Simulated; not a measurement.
Reaction (substitution at a C–N bond): `N[CH2][SnH3]` + `NBF` → `FBN[CH2][SnH3]` + NH₃

Calculated with an electronic-structure code (gas phase, PBE0-D4/def2-TZVP geometries, no zero-point term in ΔE). CBS: MP2 limit from def2 TZ/QZ plus the TZ coupled-cluster correction, frozen cores. This one scheme is used for every species. Functionals use def2-TZVPP. Elements past krypton have def2 core potentials. For Sn outer-core shells are correlated without core-valence functions, which leaves a few kJ/mol of doubt a bond. One conformer a species, not always the lowest.

Task: Is it downhill or uphill in electronic energy at CCSD(T)/CBS, and by how much? (An estimate is asked.)

Result: The calculation gave: Downhill: ΔE = -11.1 kJ/mol.

Task: What do these levels give: CAM-B3LYP-D4, CCSD/def2-SVP, SCS-MP2/def2-TZVPP, CCSD(T)/def2-TZVPP, MP2/def2-QZVPP, MP2/CBS(def2)? (An estimate is asked.)

Result: The calculation gave: CAM-B3LYP-D4 -8.5, CCSD/def2-SVP -6.6, SCS-MP2/def2-TZVPP -9.2, CCSD(T)/def2-TZVPP -10.4, MP2/def2-QZVPP -11.4, MP2/CBS(def2) -11.7 kJ/mol.

Task: What do rigid-rotor, harmonic-oscillator terms from PBE0-D4/def2-TZVP frequencies (298.15 K, 1 bar) make of the CCSD(T)/CBS value? (Estimate.)

Result: Computed: ΔZPE = -3.2 kJ/mol, ΔH = -11.7 kJ/mol, ΔS = -12 J/(mol·K), ΔG = -8.1 kJ/mol. Modes under 50 cm⁻¹ make the entropy rough.

Largest T1 diagnostic among the species: 0.013.

In def2-TZVPP, CCSD(T) changes the Hartree–Fock value by −10.0 kJ/mol (the triples alone add −1.7 kJ/mol) and MP2 changes it by −10.5 kJ/mol. Leaving LDA and LC-ωPBE aside and taking each functional with its dispersion term where it has one, the values, not all of them listed here, spread over 4.7 kJ/mol, from BLYP-D4 to ωB97X-V. LDA lies −3.0 kJ/mol from PBE without D4.

Wall-clock times of runs on species here (4 to 12 atoms): BLYP-D4/def2-TZVPP single point (4 runs), 0.4 to 2.9 s each on 2 to 4 threads; B3LYP-D4/def2-TZVPP single point (4 runs), 0.6 to 10 s each on 2 to 4 threads; PBE0-D4/def2-TZVP relaxation (4 runs), 2.4 to 98 s each on 2 to 4 threads; CCSD(T)/def2-QZVPP single point (2 runs), 10 s to 2.8 min each on 2 threads. They ran on various AMD EPYC and Arm Neoverse processors (where recorded). Some hosts were shared with other jobs. The program was a development build.
